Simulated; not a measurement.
Reactions of AlH6OPSi (`[OH][AlH][SiH2]P`).

Program: an electronic-structure code. Geometries: PBE0-D4/def2-TZVP. ΔE: electronic, gas phase. CCSD(T)/CBS is the MP2 limit (def2-TZVPP, def2-QZVPP) plus CCSD(T) − MP2 in def2-TZVPP, frozen cores. This one scheme is used for every species. DFT in def2-TZVPP. def2 core potentials past Kr. For Ga, Se, W outer-core shells are correlated without core-valence functions, which leaves a few kJ/mol of doubt a bond. Scalar relativity is left out up to krypton. One conformer a species, not always the lowest.

```tsv
reaction	B2PLYP (kcal/mol)	CCSD(T)/CBS(def2) (kcal/mol)
`[OH][AlH][SiH2]P` + `N[SiH3]` → `[OH][AlH][NH][SiH3]` + `[SiH3]P`	-23.9	-23.2
`[OH][AlH][SiH2]P` + `[PH2][GaH2]` → `P[PH][GaH2]` + `[OH][AlH][SiH3]`	6.0	4.4
`[OH][AlH][SiH2]P` + PH₃ → `PP` + `[OH][AlH][SiH3]`	5.1	5.6
`[OH][AlH][SiH2]P` + H₂Se → `[OH][AlH][SiH2][SeH]` + PH₃	-9.7	-10.0
`[OH][AlH][SiH2]P` + H₂O → `[OH][AlH][OH]` + `[SiH3]P`	-33.7	-31.0
`[OH][AlH][SiH2]P` + CH₃NH₂ → `C[NH][AlH][OH]` + `[SiH3]P`	-21.0	-19.8
`[OH][AlH][SiH2]P` + CH₄ → `C[SiH2][AlH][OH]` + PH₃	8.3	8.8
`[OH][AlH][SiH2]P` + `[Cl][W]([Cl])([Cl])([Cl])([Cl])[Cl]` → `P[SiH2][AlH][Cl]` + `[OH][W]([Cl])([Cl])([Cl])([Cl])[Cl]`	-7.1	-8.6
`[OH][AlH][SiH2]P` + H₂Se → `P[SiH2][SeH]` + `[OH][AlH2]`	-12.8	-13.1
`[OH][AlH][SiH2]P` + HCl → `P[SiH2]Cl` + `[OH][AlH2]`	-21.0	-20.0
```

Largest T1 diagnostic: 0.024, for `[Cl][W]([Cl])([Cl])([Cl])([Cl])[Cl]`.

Wall times of runs on species here: PBE0-D4/def2-TZVP vibrational analysis (24 runs), 0.8 s to 3.7 min each. They ran on 2 to 4 threads of various AMD EPYC, Arm Neoverse and Intel Xeon processors (where recorded), plus one NVIDIA H100 GPU for 2 of the runs. Some shared hosts and GPUs; development build.
